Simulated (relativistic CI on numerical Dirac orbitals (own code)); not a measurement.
**Forbidden transitions in Fl²³⁺**

Computed by Dirac-Coulomb-Breit CI, separate exchange-only KLI orbitals for each configuration, a model potential for QED, unscaled Slater integrals (own radial code, finite nucleus).

CI space (outside the closed core [Xe] 4f14 5d10 6p6): 5f5.6s2, 5f7, 5f6.6s, 5f6.7s, 5f4.6s2.7s, 5f5.6s.7s, 5f3.6s2.7s2. Levels of other configurations are missing.

| λ vac (nm) | Lower | Upper | Type | A (s⁻¹) | E lower (eV) | E upper (eV) |
| --- | --- | --- | --- | --- | --- | --- |
| 92.111 | 5f5.6s2 4G°_5/2 [1] | 5f5.6s2 4P°_5/2 [12] | M1 | 7.96e+02 | 0.0000 | 13.4603 |
| 108.55 | 5f5.6s2 6H°_7/2 [2] | 5f5.6s2 4G°_7/2 [24] | M1 | 5.29e+02 | 6.7417 | 18.1631 |
| 112.65 | 5f5.6s2 6H°_5/2 [3] | 5f5.6s2 2D°_5/2 [25] | M1 | 5.04e+03 | 7.4633 | 18.4694 |
| 117.10 | 5f5.6s2 4F°_3/2 [4] | 5f5.6s2 2D°_5/2 [25] | M1 | 2.18e+03 | 7.8817 | 18.4694 |
| 119.95 | 5f5.6s2 6H°_7/2 [2] | 5f5.6s2 2G°_7/2 [22] | M1 | 2.01e+03 | 6.7417 | 17.0781 |
| 128.95 | 5f5.6s2 6H°_5/2 [3] | 5f5.6s2 2G°_7/2 [22] | M1 | 7.01e+03 | 7.4633 | 17.0781 |
| 135.34 | 5f5.6s2 6H°_7/2 [2] | 5f5.6s2 6F°_5/2 [16] | M1 | 4.88e+03 | 6.7417 | 15.9027 |
| 136.71 | 5f5.6s2 4F°_3/2 [4] | 5f5.6s2 2P°_1/2 [20] | M1 | 8.69e+03 | 7.8817 | 16.9507 |
| 138.61 | 5f5.6s2 6H°_7/2 [2] | 5f5.6s2 6H°_9/2 [15] | M1 | 1.24e+04 | 6.7417 | 15.6865 |
| 143.52 | 5f5.6s2 4F°_3/2 [4] | 5f5.6s2 4F°_3/2 [17] | M1 | 3.51e+03 | 7.8817 | 16.5202 |
| 143.78 | 5f5.6s2 6H°_9/2 [6] | 5f5.6s2 4G°_7/2 [24] | M1 | 4.29e+03 | 9.5400 | 18.1631 |
| 146.91 | 5f5.6s2 6H°_5/2 [3] | 5f5.6s2 6F°_5/2 [16] | M1 | 7.22e+03 | 7.4633 | 15.9027 |
| 154.44 | 5f5.6s2 2L°_15/2 [7] | 5f5.6s2 4M°_17/2 [23] | M1 | 4.92e+03 | 9.6258 | 17.6540 |
| 154.57 | 5f5.6s2 4F°_3/2 [4] | 5f5.6s2 6F°_5/2 [16] | M1 | 3.79e+03 | 7.8817 | 15.9027 |
| 157.31 | 5f5.6s2 4G°_5/2 [1] | 5f5.6s2 4F°_3/2 [4] | M1 | 3.50e+03 | 0.0000 | 7.8817 |
| 159.66 | 5f5.6s2 6F°_1/2 [5] | 5f5.6s2 4F°_3/2 [17] | M1 | 5.84e+03 | 8.7548 | 16.5202 |
| 166.13 | 5f5.6s2 4G°_5/2 [1] | 5f5.6s2 6H°_5/2 [3] | M1 | 5.85e+03 | 0.0000 | 7.4633 |
| 167.77 | 5f5.6s2 6F°_7/2 [10] | 5f5.6s2 2D°_5/2 [25] | M1 | 1.45e+03 | 11.0794 | 18.4694 |
| 174.82 | 5f5.6s2 6H°_9/2 [6] | 5f5.6s2 6H°_11/2 [19] | M1 | 4.41e+03 | 9.5400 | 16.6319 |
| 177.82 | 5f5.6s2 2L°_15/2 [7] | 5f5.6s2 4M°_15/2 [18] | M1 | 5.29e+03 | 9.6258 | 16.5982 |
| 183.91 | 5f5.6s2 4G°_5/2 [1] | 5f5.6s2 6H°_7/2 [2] | M1 | 6.76e+03 | 0.0000 | 6.7417 |
| 186.14 | 5f5.6s2 4I°_11/2 [8] | 5f5.6s2 6H°_13/2 [21] | M1 | 1.99e+03 | 10.3933 | 17.0539 |
| 198.46 | 5f5.6s2 4L°_13/2 [9] | 5f5.6s2 6H°_13/2 [21] | M1 | 3.34e+03 | 10.8066 | 17.0539 |
| 198.74 | 5f5.6s2 4I°_11/2 [8] | 5f5.6s2 6H°_11/2 [19] | M1 | 2.44e+03 | 10.3933 | 16.6319 |
| 201.03 | 5f5.6s2 4G°_9/2 [11] | 5f5.6s2 6F°_9/2 [26] | M1 | 2.20e+03 | 12.4682 | 18.6358 |
| 201.71 | 5f5.6s2 6H°_9/2 [6] | 5f5.6s2 6H°_9/2 [15] | M1 | 1.33e+03 | 9.5400 | 15.6865 |
| 206.68 | 5f5.6s2 6F°_7/2 [10] | 5f5.6s2 2G°_7/2 [22] | M1 | 1.29e+03 | 11.0794 | 17.0781 |
| 214.07 | 5f5.6s2 4L°_13/2 [9] | 5f5.6s2 4M°_15/2 [18] | M1 | 6.94e+02 | 10.8066 | 16.5982 |
| 342.87 | 5f5.6s2 6H°_5/2 [3] | 5f5.6s2 6F°_7/2 [10] | M1 | 6.18e+02 | 7.4633 | 11.0794 |
| 443.08 | 5f5.6s2 6H°_7/2 [2] | 5f5.6s2 6H°_9/2 [6] | M1 | 3.87e+02 | 6.7417 | 9.5400 |

Terms are leading LS components. Brackets give the number of a level in order of energy, since labels repeat. The list gives strong lines, with weight on those to low levels, among the lowest 200 of 2708 levels, so that lines to higher ones, which can be the strongest, are missing. Levels whose partners in the same complex of configurations lie outside the list can be far off, and so can their lines. Rates are taken at the computed energies, electric ones in the length gauge.

At this charge transitions that keep the count of f electrons are usually good to a few per cent. Terms inside the open d or f shell come out 10 to 20 % too wide with unscaled integrals. Levels that differ in their count of f electrons can be misplaced by several ten thousand cm⁻¹, since the correlation energy of f electrons is missing or only estimated; rates across such gaps can be off by orders of magnitude.

LS names give the leading component of a level, which can be under half, so a name can repeat, a term be missing and a line seem to break the LS rules.

Cost: the calculation behind this took 1.7 s of wall time on one thread (processor not recorded).
